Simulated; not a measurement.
A short molecular-dynamics run on WS2(NMe2)2 (C4H12N2S2W).

```yaml
crystal:
  periodic: [false, false, false]
  atoms:
    - {symbol: W, position_ang: [1.096461, 0.005929, 0.769827]}
    - {symbol: S, position_ang: [1.027427, 0.043405, 2.935815]}
    - {symbol: S, position_ang: [3.117695, -0.016891, -0.009591]}
    - {symbol: N, position_ang: [0.175092, 1.587427, 0.075957]}
    - {symbol: C, position_ang: [0.575137, 2.394752, -1.068597]}
    - {symbol: C, position_ang: [-1.092882, 2.010274, 0.659303]}
    - {symbol: H, position_ang: [-0.176586, 2.328440, -1.890352]}
    - {symbol: H, position_ang: [1.553783, 2.061317, -1.458040]}
    - {symbol: H, position_ang: [0.657846, 3.468147, -0.777085]}
    - {symbol: H, position_ang: [-1.355663, 1.384420, 1.533967]}
    - {symbol: H, position_ang: [-1.031706, 3.068778, 1.005030]}
    - {symbol: H, position_ang: [-1.921016, 1.939809, -0.084459]}
    - {symbol: N, position_ang: [0.147044, -1.587618, 0.144433]}
    - {symbol: C, position_ang: [0.304621, -2.053324, -1.228828]}
    - {symbol: C, position_ang: [-0.832380, -2.358095, 0.899150]}
    - {symbol: H, position_ang: [0.627853, -3.120487, -1.245083]}
    - {symbol: H, position_ang: [1.070288, -1.459020, -1.763358]}
    - {symbol: H, position_ang: [-0.655354, -1.978147, -1.791705]}
    - {symbol: H, position_ang: [-0.891279, -1.999179, 1.942508]}
    - {symbol: H, position_ang: [-1.845847, -2.282826, 0.438757]}
    - {symbol: H, position_ang: [-0.550523, -3.437109, 0.912349]}
basis:
  gaussian: {orbitals: def2-SVP}
hamiltonian: {xc: {name: PBE}}
md: {timestep: 1 fs, n_steps: 15, ensemble: nvt_nose_hoover, temperature: 500, initial_velocities: maxwell_boltzmann, seed: 936}
scf: {omitted_lower_state_checks: [starts]}
```

```sh
$ dft run in.yaml --threads 2 --pin off --events-out ev --progress --plain --max-ram 20480MiB --backend cuda --devices 0, --max-vram 18GiB
```

```csv
step,time (fs),potential energy (eV),kinetic (eV),T (K),conserved (eV)
0,0.0,-30794.8722,1.2280,500,-30793.6442
1,1.0,-30794.7217,1.0868,443,-30793.6349
2,2.0,-30794.4274,0.8146,332,-30793.6128
3,3.0,-30794.3024,0.6915,282,-30793.6109
4,4.0,-30794.3800,0.7528,307,-30793.6274
5,5.0,-30794.4275,0.7935,323,-30793.6344
6,6.0,-30794.3215,0.6928,282,-30793.6294
7,7.0,-30794.1284,0.5103,208,-30793.6190
8,8.0,-30794.0129,0.4048,165,-30793.6092
9,9.0,-30794.1174,0.5057,206,-30793.6131
10,10.0,-30794.3790,0.7506,306,-30793.6304
11,11.0,-30794.5469,0.9085,370,-30793.6411
12,12.0,-30794.4675,0.8386,341,-30793.6323
13,13.0,-30794.2734,0.6631,270,-30793.6146
14,14.0,-30794.2161,0.6070,247,-30793.6140
15,15.0,-30794.3102,0.6885,280,-30793.6273
```

Velocities are drawn at the set temperature; a run this short doesn't reach equilibrium.

In the def2 sets W takes a core potential; there is no spin–orbit coupling.

Frames (Å, forces in eV/Å):

```xyz
21
time=0.0 fs
W     1.096    0.006    0.770    0.035    0.000    0.024
S     1.027    0.043    2.936    0.012   -0.002    0.061
S     3.118   -0.017   -0.010    0.063    0.002   -0.008
N     0.175    1.587    0.076   -0.012    0.024   -0.009
C     0.575    2.395   -1.069    0.000    0.036   -0.032
C    -1.093    2.010    0.659   -0.043    0.029    0.010
H    -0.177    2.328   -1.890    0.007    0.005    0.003
H     1.554    2.061   -1.458   -0.005    0.009   -0.003
H     0.658    3.468   -0.777   -0.001   -0.006   -0.006
H    -1.356    1.384    1.534   -0.003    0.014   -0.006
H    -1.032    3.069    1.005   -0.004   -0.006   -0.003
H    -1.921    1.940   -0.084    0.004    0.005    0.008
N     0.147   -1.588    0.144   -0.012   -0.024   -0.008
C     0.305   -2.053   -1.229   -0.005   -0.029   -0.042
C    -0.832   -2.358    0.899   -0.031   -0.035    0.011
H     0.628   -3.120   -1.245   -0.003    0.006   -0.004
H     1.070   -1.459   -1.763   -0.007   -0.013   -0.002
H    -0.655   -1.978   -1.792    0.009   -0.005    0.002
H    -0.891   -1.999    1.943   -0.004   -0.009   -0.004
H    -1.846   -2.283    0.439    0.005   -0.005    0.006
H    -0.551   -3.437    0.912   -0.005    0.006    0.001
21
time=1.0 fs
W     1.096    0.007    0.769    0.022   -0.143    0.224
S     1.027    0.044    2.938    0.019   -0.007    0.006
S     3.114   -0.016   -0.011    0.128    0.006   -0.052
N     0.179    1.587    0.083    0.025    0.024   -0.153
C     0.582    2.391   -1.068   -0.521   -0.823    0.374
C    -1.088    2.011    0.659   -0.433   -0.694    0.136
H    -0.163    2.355   -1.876   -0.366   -0.147   -0.365
H     1.541    2.075   -1.454    0.698   -0.288   -0.263
H     0.653    3.415   -0.759    0.178    1.448    0.338
H    -1.376    1.368    1.531    0.131    0.212   -0.356
H    -1.063    3.049    1.021    0.180    0.491    0.123
H    -1.903    1.947   -0.102   -0.014   -0.023    0.052
N     0.159   -1.598    0.146   -0.148    0.151    0.185
C     0.307   -2.051   -1.234   -0.720   -1.992    1.352
C    -0.834   -2.355    0.901   -0.432    0.244   -0.233
H     0.608   -3.169   -1.227   -0.143    1.159   -0.214
H     1.029   -1.453   -1.729    1.244    0.707   -0.939
H    -0.658   -1.972   -1.756   -0.371   -0.002   -0.332
H    -0.913   -1.993    1.947    0.051   -0.027   -0.161
H    -1.858   -2.284    0.418    0.481   -0.034    0.235
H    -0.545   -3.424    0.914   -0.011   -0.262    0.045
21
time=2.0 fs
W     1.095    0.007    0.768    0.020   -0.294    0.419
S     1.027    0.045    2.939    0.026   -0.011   -0.051
S     3.110   -0.015   -0.013    0.196    0.012   -0.091
N     0.182    1.587    0.091    0.050    0.030   -0.298
C     0.588    2.387   -1.068   -0.915   -1.481    0.638
C    -1.084    2.011    0.658   -0.759   -1.166    0.187
H    -0.152    2.381   -1.865   -0.641   -0.258   -0.624
H     1.536    2.087   -1.453    1.213   -0.503   -0.451
H     0.650    3.376   -0.738    0.323    2.578    0.641
H    -1.395    1.354    1.525    0.241    0.333   -0.584
H    -1.093    3.033    1.037    0.328    0.810    0.203
H    -1.886    1.954   -0.119   -0.031   -0.043    0.096
N     0.172   -1.608    0.147   -0.279    0.314    0.369
C     0.309   -2.051   -1.239   -1.384   -3.325    2.397
C    -0.836   -2.352    0.903   -0.655    0.417   -0.432
H     0.586   -3.207   -1.211   -0.133    1.852   -0.418
H     0.999   -1.439   -1.703    2.152    1.273   -1.636
H    -0.664   -1.966   -1.723   -0.616   -0.001   -0.571
H    -0.933   -1.988    1.950    0.107   -0.035   -0.276
H    -1.866   -2.286    0.399    0.789   -0.047    0.393
H    -0.540   -3.413    0.916   -0.031   -0.456    0.090
21
time=4.0 fs
W     1.094    0.008    0.766    0.049   -0.637    0.778
S     1.026    0.047    2.943    0.034   -0.015   -0.170
S     3.103   -0.012   -0.016    0.347    0.029   -0.148
N     0.190    1.586    0.105    0.051    0.094   -0.592
C     0.599    2.376   -1.065   -0.689   -0.230    0.966
C    -1.078    2.008    0.658   -1.133   -0.863    0.168
H    -0.150    2.423   -1.861   -0.523   -0.375   -0.442
H     1.559    2.095   -1.464    0.789   -0.425   -0.246
H     0.654    3.372   -0.677    0.375    1.615    0.151
H    -1.425    1.336    1.496    0.296    0.238   -0.542
H    -1.142    3.025    1.076    0.554    0.518    0.030
H    -1.852    1.967   -0.149   -0.077   -0.042    0.155
N     0.196   -1.627    0.151   -0.503    0.615    0.690
C     0.310   -2.058   -1.241   -0.849   -2.311    1.955
C    -0.842   -2.346    0.905   -0.392    0.187   -0.658
H     0.541   -3.228   -1.193    0.124    1.959   -0.681
H     1.000   -1.379   -1.700    1.074    0.060   -1.069
H    -0.693   -1.954   -1.675   -0.334   -0.012   -0.637
H    -0.972   -1.978    1.947    0.201    0.005   -0.282
H    -1.858   -2.291    0.373    0.775   -0.016    0.399
H    -0.531   -3.406    0.924   -0.167   -0.397    0.174
21
time=5.0 fs
W     1.094    0.009    0.765    0.078   -0.819    0.936
S     1.025    0.048    2.944    0.035   -0.014   -0.229
S     3.099   -0.011   -0.017    0.425    0.039   -0.168
N     0.194    1.586    0.111    0.025    0.166   -0.734
C     0.603    2.369   -1.063   -0.264    0.995    0.979
C    -1.077    2.005    0.658   -1.165   -0.269    0.080
H    -0.157    2.439   -1.867   -0.187   -0.416   -0.075
H     1.585    2.092   -1.473    0.060   -0.229    0.066
H     0.661    3.398   -0.642    0.323    0.313   -0.444
H    -1.435    1.330    1.473    0.226    0.031   -0.291
H    -1.159    3.030    1.097    0.645    0.084   -0.174
H    -1.836    1.973   -0.162   -0.110   -0.019    0.162
N     0.207   -1.636    0.153   -0.589    0.745    0.796
C     0.309   -2.065   -1.240   -0.418   -0.674    1.133
C    -0.846   -2.342    0.905    0.075   -0.161   -0.662
H     0.519   -3.209   -1.193    0.325    1.388   -0.724
H     1.020   -1.343   -1.716    0.004   -1.023   -0.389
H    -0.714   -1.948   -1.660    0.092   -0.029   -0.529
H    -0.988   -1.973    1.941    0.228    0.053   -0.175
H    -1.842   -2.294    0.366    0.462    0.022    0.233
H    -0.528   -3.408    0.930   -0.270   -0.183    0.206
21
time=6.0 fs
W     1.093    0.010    0.764    0.116   -0.989    1.081
S     1.025    0.048    2.946    0.035   -0.013   -0.284
S     3.096   -0.010   -0.019    0.499    0.047   -0.184
N     0.197    1.586    0.117   -0.019    0.255   -0.861
C     0.607    2.364   -1.059    0.106    1.916    0.863
C    -1.076    2.002    0.658   -1.090    0.359   -0.083
H    -0.167    2.452   -1.873    0.174   -0.454    0.306
H     1.611    2.087   -1.482   -0.626   -0.050    0.359
H     0.672    3.427   -0.612    0.258   -0.704   -0.923
H    -1.444    1.325    1.447    0.105   -0.235    0.045
H    -1.170    3.036    1.116    0.707   -0.322   -0.363
H    -1.821    1.979   -0.174   -0.149    0.014    0.155
N     0.218   -1.644    0.156   -0.660    0.839    0.848
C     0.308   -2.072   -1.238   -0.347    1.124    0.438
C    -0.849   -2.338    0.905    0.680   -0.536   -0.575
H     0.500   -3.177   -1.200    0.571    0.341   -0.712
H     1.041   -1.317   -1.736   -0.750   -1.769    0.127
H    -0.734   -1.942   -1.650    0.517   -0.050   -0.402
H    -1.002   -1.968    1.934    0.239    0.111   -0.035
H    -1.822   -2.297    0.362   -0.002    0.065   -0.026
H    -0.528   -3.412    0.938   -0.362    0.054    0.227
21
time=8.0 fs
W     1.092    0.010    0.762    0.210   -1.230    1.333
S     1.024    0.050    2.948    0.037   -0.012   -0.379
S     3.090   -0.007   -0.022    0.620    0.059   -0.208
N     0.205    1.587    0.127   -0.153    0.396   -1.017
C     0.616    2.357   -1.051    0.412    2.658    0.615
C    -1.077    1.998    0.657   -0.776    1.026   -0.390
H    -0.177    2.463   -1.874    0.596   -0.484    0.723
H     1.640    2.077   -1.489   -1.258    0.101    0.622
H     0.699    3.460   -0.580    0.140   -1.531   -1.302
H    -1.460    1.306    1.400   -0.106   -0.590    0.536
H    -1.171    3.036    1.142    0.696   -0.694   -0.515
H    -1.796    1.991   -0.193   -0.233    0.083    0.107
N     0.239   -1.660    0.164   -0.783    0.854    0.766
C     0.305   -2.083   -1.233   -0.714    4.121   -0.254
C    -0.854   -2.333    0.903    1.657   -0.980   -0.251
H     0.482   -3.116   -1.235    1.008   -2.244   -0.610
H     1.057   -1.318   -1.769   -1.251   -2.105    0.577
H    -0.756   -1.932   -1.641    0.939   -0.080   -0.220
H    -1.024   -1.953    1.919    0.223    0.199    0.164
H    -1.786   -2.300    0.349   -0.839    0.135   -0.514
H    -0.539   -3.417    0.961   -0.424    0.319    0.218
21
time=9.0 fs
W     1.092    0.011    0.762    0.258   -1.285    1.442
S     1.024    0.051    2.950    0.040   -0.013   -0.416
S     3.087   -0.006   -0.024    0.663    0.062   -0.218
N     0.208    1.587    0.131   -0.236    0.421   -1.031
C     0.621    2.357   -1.046    0.343    2.595    0.605
C    -1.078    1.997    0.657   -0.656    0.837   -0.396
H    -0.175    2.461   -1.865    0.584   -0.461    0.685
H     1.638    2.073   -1.483   -1.130    0.059    0.557
H     0.715    3.455   -0.582    0.100   -1.439   -1.233
H    -1.468    1.289    1.383   -0.092   -0.498    0.504
H    -1.162    3.026    1.148    0.620   -0.603   -0.441
H    -1.787    1.998   -0.201   -0.267    0.111    0.084
N     0.248   -1.666    0.169   -0.841    0.774    0.638
C     0.302   -2.084   -1.231   -0.753    3.939   -0.239
C    -0.855   -2.331    0.902    1.654   -0.940   -0.175
H     0.486   -3.113   -1.261    0.958   -2.363   -0.530
H     1.047   -1.349   -1.778   -1.065   -1.757    0.533
H    -0.754   -1.928   -1.640    0.854   -0.074   -0.190
H    -1.031   -1.943    1.914    0.205    0.205    0.152
H    -1.779   -2.300    0.336   -0.864    0.149   -0.521
H    -0.550   -3.415    0.975   -0.374    0.281    0.190
21
time=10.0 fs
W     1.091    0.011    0.761    0.302   -1.295    1.537
S     1.024    0.052    2.951    0.044   -0.013   -0.445
S     3.084   -0.005   -0.026    0.697    0.064   -0.226
N     0.212    1.588    0.135   -0.325    0.416   -1.004
C     0.626    2.359   -1.040    0.127    2.238    0.675
C    -1.080    1.997    0.656   -0.589    0.300   -0.335
H    -0.166    2.456   -1.849    0.417   -0.411    0.484
H     1.625    2.070   -1.472   -0.714   -0.067    0.362
H     0.732    3.436   -0.597    0.086   -1.004   -0.993
H    -1.478    1.267    1.371    0.006   -0.224    0.303
H    -1.146    3.011    1.150    0.507   -0.331   -0.266
H    -1.780    2.006   -0.208   -0.284    0.131    0.074
N     0.257   -1.673    0.174   -0.895    0.656    0.457
C     0.299   -2.081   -1.229   -0.674    2.234   -0.003
C    -0.854   -2.330    0.901    1.269   -0.726   -0.215
H     0.499   -3.132   -1.292    0.650   -1.334   -0.355
H     1.027   -1.397   -1.781   -0.532   -1.045    0.255
H    -0.744   -1.925   -1.640    0.569   -0.052   -0.204
H    -1.037   -1.931    1.910    0.188    0.182    0.063
H    -1.779   -2.298    0.318   -0.570    0.146   -0.317
H    -0.566   -3.411    0.992   -0.279    0.135    0.153
21
time=12.0 fs
W     1.090    0.011    0.760    0.379   -1.224    1.672
S     1.023    0.053    2.953    0.056   -0.014   -0.490
S     3.080   -0.002   -0.030    0.739    0.063   -0.234
N     0.218    1.591    0.139   -0.506    0.369   -0.859
C     0.636    2.368   -1.028   -0.618    0.427    0.784
C    -1.085    1.996    0.653   -0.489   -1.129   -0.326
H    -0.141    2.433   -1.807   -0.248   -0.257   -0.259
H     1.584    2.059   -1.443    0.636   -0.510   -0.277
H     0.769    3.378   -0.649    0.199    1.046    0.000
H    -1.496    1.219    1.354    0.247    0.459   -0.166
H    -1.102    2.974    1.148    0.232    0.481    0.253
H    -1.774    2.026   -0.220   -0.255    0.153    0.111
N     0.274   -1.684    0.185   -0.970    0.372   -0.043
C     0.292   -2.073   -1.224   -0.847   -2.258    1.132
C    -0.850   -2.330    0.898    0.087   -0.052   -0.404
H     0.541   -3.195   -1.362   -0.191    1.073    0.242
H     0.981   -1.514   -1.787    1.470    1.076   -1.008
H    -0.712   -1.920   -1.648   -0.366    0.015   -0.327
H    -1.043   -1.902    1.904    0.152    0.084   -0.202
H    -1.793   -2.291    0.276    0.333    0.105    0.329
H    -0.603   -3.400    1.028   -0.040   -0.280    0.071
21
time=13.0 fs
W     1.090    0.011    0.760    0.413   -1.172    1.705
S     1.023    0.054    2.953    0.062   -0.012   -0.508
S     3.078   -0.001   -0.032    0.754    0.063   -0.227
N     0.221    1.593    0.141   -0.592    0.356   -0.765
C     0.641    2.374   -1.020   -0.862   -0.728    0.681
C    -1.089    1.995    0.651   -0.392   -1.526   -0.374
H    -0.130    2.417   -1.788   -0.562   -0.171   -0.610
H     1.569    2.048   -1.431    1.104   -0.682   -0.514
H     0.790    3.359   -0.679    0.311    2.223    0.520
H    -1.502    1.200    1.343    0.297    0.667   -0.267
H    -1.076    2.961    1.149    0.100    0.723    0.437
H    -1.775    2.039   -0.224   -0.212    0.159    0.147
N     0.281   -1.689    0.191   -0.989    0.231   -0.316
C     0.287   -2.071   -1.221   -0.680   -3.358    1.390
C    -0.848   -2.330    0.896   -0.348    0.200   -0.419
H     0.561   -3.216   -1.395   -0.507    1.611    0.530
H     0.974   -1.561   -1.801    2.046    1.654   -1.338
H    -0.699   -1.918   -1.657   -0.759    0.044   -0.364
H    -1.044   -1.887    1.898    0.128    0.035   -0.290
H    -1.797   -2.286    0.259    0.635    0.078    0.560
H    -0.622   -3.398    1.048    0.055   -0.392    0.024
21
time=15.0 fs
W     1.089    0.011    0.759    0.471   -1.099    1.705
S     1.022    0.056    2.954    0.068   -0.007   -0.538
S     3.074    0.002   -0.036    0.776    0.062   -0.188
N     0.224    1.597    0.142   -0.752    0.341   -0.570
C     0.648    2.382   -1.004   -0.215   -0.938    0.193
C    -1.096    1.988    0.647    0.027   -0.920   -0.309
H    -0.126    2.382   -1.768   -0.561    0.017   -0.685
H     1.571    2.006   -1.421    0.627   -0.432   -0.342
H     0.841    3.387   -0.720    0.171    1.836    0.543
H    -1.506    1.182    1.315    0.177    0.597   -0.091
H    -1.022    2.954    1.165   -0.186    0.327    0.316
H    -1.783    2.068   -0.229   -0.106    0.153    0.197
N     0.293   -1.699    0.201   -0.993    0.009   -0.761
C     0.276   -2.074   -1.211    1.144   -2.489   -0.454
C    -0.844   -2.329    0.891   -0.576    0.188   -0.164
H     0.585   -3.211   -1.444   -0.821    1.533    0.924
H     1.015   -1.611   -1.863    0.560    0.938    0.102
H    -0.696   -1.911   -1.683   -0.684    0.050   -0.137
H    -1.042   -1.854    1.878    0.056   -0.015   -0.251
H    -1.786   -2.273    0.240    0.666    0.037    0.614
H    -0.660   -3.404    1.087    0.150   -0.187   -0.104
```

Run time 50 s (2 threads of AMD EPYC 7R13 on a shared host and a share (18 GiB) of an NVIDIA H100 80GB HBM3), peak host memory 0.88 GiB.
